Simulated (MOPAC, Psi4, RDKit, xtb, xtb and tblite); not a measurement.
Two geometries of C₁₀H₁₄O, SMILES c1c(OC)cc(C(C)C)cc1, relaxed at GFN2-xTB with one dihedral held; other torsions can differ between them too.

Structure A

```
25

C      4.1594     0.3856     0.4815
O      2.8677     0.9311     0.6064
C      1.8421     0.2985    -0.0425
C      0.5812     0.3918     0.5415
C     -0.5000    -0.2152    -0.0644
C     -0.3380    -0.9360    -1.2348
C      0.9160    -1.0535    -1.8186
C      1.1137    -1.8373    -3.0938
C      0.3128    -1.2172    -4.2406
C      0.7305    -3.3054    -2.8965
C      2.0017    -0.4366    -1.2109
H      4.6175     0.6380    -0.4815
H      4.7511     0.8321     1.2797
H      4.1462    -0.7021     0.5999
H      0.4724     0.9562     1.4539
H     -1.4779    -0.1374     0.3879
H     -1.1945    -1.4098    -1.6893
H      2.1759    -1.7965    -3.3605
H      0.5102    -1.7494    -5.1687
H     -0.7538    -1.2661    -4.0370
H      0.5886    -0.1734    -4.3735
H      0.9373    -3.8733    -3.8011
H      1.2997    -3.7391    -2.0771
H     -0.3274    -3.4008    -2.6661
H      2.9775    -0.5262    -1.6654
```

Structure B

```
25

C      4.1478     0.3785     0.4780
O      2.8663     0.9542     0.5912
C      1.8354     0.3058    -0.0444
C      0.6488     0.1411     0.6622
C     -0.4221    -0.4914     0.0610
C     -0.3134    -0.9873    -1.2258
C      0.8732    -0.8512    -1.9351
C      1.0106    -1.3893    -3.3390
C      0.0260    -0.6961    -4.2831
C      0.8101    -2.9061    -3.3642
C      1.9445    -0.2080    -1.3313
H      4.6205     0.6140    -0.4821
H      4.7447     0.8134     1.2786
H      4.1074    -0.7079     0.5997
H      0.5801     0.5330     1.6648
H     -1.3458    -0.6129     0.6077
H     -1.1585    -1.4862    -1.6751
H      2.0262    -1.1749    -3.6903
H      0.1748    -1.0432    -5.3034
H     -1.0002    -0.9083    -3.9944
H      0.1730     0.3814    -4.2580
H      0.9738    -3.2904    -4.3687
H      1.5104    -3.3925    -2.6886
H     -0.1993    -3.1677    -3.0574
H      2.8711    -0.0974    -1.8758
```

Task: Which is lower in energy at the level B3LYP-D3(BJ)/def2-SVP // GFN2-xTB run with Psi4, and by how much?

Result: A is lower, by 1.16 kcal/mol (dihedral C1–O2–C3–C4: 150° in A, 135° in B).

E(B) − E(A) in kcal/mol at the other levels, on the same two geometries: GFN2-xTB (xtb and tblite) 1.32; MMFF94 // GFN2-xTB (RDKit) 0.63; B3LYP/def2-SVP // GFN2-xTB (Psi4) 1.15; PBE/def2-SVP // GFN2-xTB (Psi4) 1.38; PBE-D3(BJ)/def2-SVP // GFN2-xTB (Psi4) 1.39; UFF // GFN2-xTB (RDKit) 1.15; AM1, restricted, heats of formation // GFN2-xTB (MOPAC) 0.50; PM7, restricted, heats of formation // GFN2-xTB (MOPAC) 0.78; GFN1-xTB // GFN2-xTB (xtb) 0.96.
